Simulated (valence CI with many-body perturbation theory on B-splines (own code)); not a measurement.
**Ra15+ in three bases**

Computed by configuration interaction combined with many-body perturbation theory (CI+MBPT): five valence electrons over a frozen Dirac-Fock core [Xe] 4f14, radial functions for each j: 7 s, 7 p, 8 d, 6 f, 4 g, 1 h, with the one-electron correlation potential Σ1, the two-electron term Σ2, the three-electron term Σ3, Breit, model QED; selected CI, second order for the rest, scaled by the run's own slope (own B-spline code, finite nucleus).

No measured levels were compared; by estimate terms of the open shell hold to 2 to 4 % of their energy, and close levels can change places. Among the levels kept, up to 400 cm⁻¹ of a level comes from second order outside the variational space, and about a tenth of that is noise between levels of different J, which matters for small intervals. Only levels of the ground parity were solved; by the run's estimate the other parity begins above the list, which can be wrong where configurations are misplaced.

The reference run has the lowest level (5d3/2^4 5d5/2) J=5/2 and an ionisation energy of 324.732 eV. Its largest variational space holds 20000 state functions.

Levels are named by their leading jj configuration (3d3/2^4 stands for four electrons in 3d with j = 3/2), which in mixed levels can hold well under half, so a name can repeat and another be missing. Letters in brackets count levels of one name in rising energy.

Changed runs:
A. basis 6 s, 6 p, 5 d, 5 f, 1 g
B. basis 5 s, 5 p, 4 d, 4 f

Excitation energies of the reference run in cm⁻¹, and shifts in cm⁻¹:

| Level | Reference | A | B |
| --- | --- | --- | --- |
| (5d3/2^3 5d5/2^2) J=5/2 [a] | 36600 | -112 | -89 |
| (5d3/2^3 5d5/2^2) J=7/2 [a] | 55240 | +29 | +731 |
| (5d3/2^3 5d5/2^2) J=3/2 [a] | 57066 | +47 | +645 |
| (5d3/2^3 5d5/2^2) J=11/2 | 59396 | +104 | +780 |
| (5d3/2^3 5d5/2^2) J=9/2 | 64437 | +63 | +994 |
| (5d3/2^3 5d5/2^2) J=5/2 [b] | 67248 | +37 | +994 |
| (5d3/2^3 5d5/2^2) J=1/2 | 70359 | +80 | +946 |
| (5d3/2^3 5d5/2^2) J=7/2 [b] | 76286 | +159 | +1519 |
| (5d3/2^2 5d5/2^3) J=5/2 [a] | 92312 | -15 | +439 |
| (5d3/2^3 5d5/2^2) J=3/2 [b] | 94710 | +226 | +1462 |
| (5d3/2^2 5d5/2^3) J=7/2 [a] | 101996 | -56 | +726 |
| (5d3/2^2 5d5/2^3) J=11/2 | 104993 | +33 | +736 |
| Ionisation energy (eV) | 324.732 | -0.071 | -0.168 |

Run times: 3 timed runs behind this needed 83 s to 4 min of wall time each, on one thread of Arm Neoverse V1. The hosts were shared with other jobs.
